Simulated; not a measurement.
Results at the PBE0-D4/def2-TZVP geometry: HOMO–LUMO gap (PBE/def2-TZVPP) 3.55 eV; HOMO–LUMO gap (PBE0/def2-TZVPP) 5.53 eV; size of the dipole moment (ωB97M-V/def2-TZVPP) 7.09 D.

Q: Which molecule gave them?
A. `[OH][Al-]1([Cl])[O]C(C(F)(F)F)=CC(C(F)(F)F)=[O+]1`
B. `FC(F)(F)C1=CC(C(F)(F)F)=[O+][Ga-]([F])([Cl])[O]1`
C. `[CH3][Ti-]1([OH])([Cl])[O]C=CC=[O+]1`
D. `CC1=CC(C)=[O+][Ga-]([F])([F])[O]1`

A: D. The others give `FC(F)(F)C1=CC(C(F)(F)F)=[O+][Ga-]([F])([Cl])[O]1`: 3.22, 5.20, 3.40; `[OH][Al-]1([Cl])[O]C(C(F)(F)F)=CC(C(F)(F)F)=[O+]1`: 2.89, 5.00, 4.28; `[CH3][Ti-]1([OH])([Cl])[O]C=CC=[O+]1`: 2.80, 5.12, 4.22.

Wall-clock time of a run on species here: PBE0-D4/def2-TZVP vibrational analysis, 5 min. It ran on one NVIDIA H100 GPU, with 4 threads of AMD EPYC 7R13. Shared host and GPU; development build.
